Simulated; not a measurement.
Problem. Species: U71+. Configuration: [Ar] 3d3. Calculated with a radial shooting solver on a logarithmic mesh with Libxc functionals: Dirac Kohn-Sham, XLYP, spin-unpolarised, spherical densities, finite nucleus; open shells fill j = l - 1/2 first; Fermi nuclear charge, rms radius 5.8571 fm. Some entries of the table are withheld. Estimate them.

| orbital | occ. | eigenvalue (eV) | r(max) (bohr) | <r^2> (bohr^2) |
|---|---|---|---|---|
| 1s1/2 | 2 | -121368.8 | 0.008130 | 0.0002620 |
| 2s1/2 | 2 | -27164.04 | 0.04844 | 0.003812 |
| 2p1/2 | 2 | -26463.18 | 0.03454 | 0.002621 |
| 2p3/2 | 4 | -22589.63 | 0.04338 | 0.003749 |
| 3s1/2 | 2 | -10424.46 | 0.1333 | (1) |
| 3p1/2 | 2 | -10142.58 | 0.1229 | 0.02014 |
| 3p3/2 | 4 | -9141.525 | 0.1389 | 0.02504 |
| 3d3/2 | 3 | -8749.960 | 0.1056 | 0.01824 |
| 3d5/2 | 0 | -8535.831 | 0.1098 | 0.01950 |
| 4s1/2 | 0 | -5412.299 | 0.2716 | 0.08290 |
| 4p1/2 | 0 | -5288.095 | 0.2639 | 0.07916 |
| 4p3/2 | 0 | -4913.657 | 0.2879 | 0.09291 |
| 4d3/2 | 0 | -4743.423 | 0.2657 | 0.08212 |
| 4d5/2 | 0 | -4660.952 | 0.2721 | 0.08574 |
| 4f5/2 | 0 | (2) | 0.2098 | 0.06386 |
| 4f7/2 | 0 | (3) | 0.2125 | 0.06531 |

Solution. 
(1) 3s1/2 <r^2> (bohr^2): 0.02271
(2) 4f5/2 eigenvalue (eV): -4499.327
(3) 4f7/2 eigenvalue (eV): -4467.720

Cost: the run behind this took 0.1 s of wall time on one thread (processor not recorded).
